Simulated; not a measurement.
Computed order of ionisation of actinium. At each step one electron was removed from each of the four highest sub-shells of the ion before, moves of one valence electron (up to charge 6) and the configuration listed by NIST were tried, and the lowest configuration was kept. All-electron calculation, scalar-relativistic Kohn-Sham, PBE, spin-polarised, spherical densities, finite nucleus; Fermi nuclear charge, rms radius of each element as measured or else 0.836 A^(1/3) + 0.57 fm. Program: a radial shooting solver on a logarithmic mesh with Libxc functionals. Open shells are filled with parallel spins first.

species	lowest configuration found	NIST configuration	margin to the next tried (eV)	IE (eV)	NIST IE (eV)	kind
Ac	[Rn] 6d1 7s2	same	0.899	5.238	5.380	exp.
Ac+	[Rn] 7s2	same	0.598	11.752	11.75	semi-emp.
Ac2+	[Rn] 7s1	same	0.447	17.696	17.44	semi-emp.
Ac3+	[Rn]	same	21.054	46.600	45	semi-emp.
Ac4+	[Hg] 6p5	same	21.741	57.559	55	theory
Ac5+	[Hg] 6p4	same	22.617	68.779	67	theory
Ac6+	[Hg] 6p3	same	23.526	83.652	79	theory
Ac7+	[Hg] 6p2	same	21.080	95.897	99	theory
Ac8+	[Hg] 6p1	same	22.800	108.29	114	theory
Ac9+	[Hg]	same	24.759	147.76	144	theory
Ac10+	[Xe] 4f14 5d10 6s1	same	52.140	163.90	161	theory
Ac11+	[Xe] 4f14 5d10	same	53.743	236.33	233	theory
Ac12+	[Xe] 4f14 5d9	same	98.551	259.53	255	theory
Ac13+	[Xe] 4f14 5d8	same	99.852	283.12	279	theory

Reference values: NIST Atomic Spectra Database (exp. = measured, semi-emp. = semi-empirical, theory = theoretical value adopted there). Open shells are spherical and high-spin; term and fine-structure splittings are not resolved. Spin-orbit splitting is averaged out at the scalar-relativistic level. Tried without a valid solution: [Rn] 5f1 6d1 7s1; [Rn] 5f1 7s2.

Beside tabulated values, note that scalar-relativistic runs lack spin-orbit coupling.

Time and hardware: 15 timed runs behind this needed 0.24 to 3.9 s of wall time each (median 0.29 s), on one thread (processor not recorded).
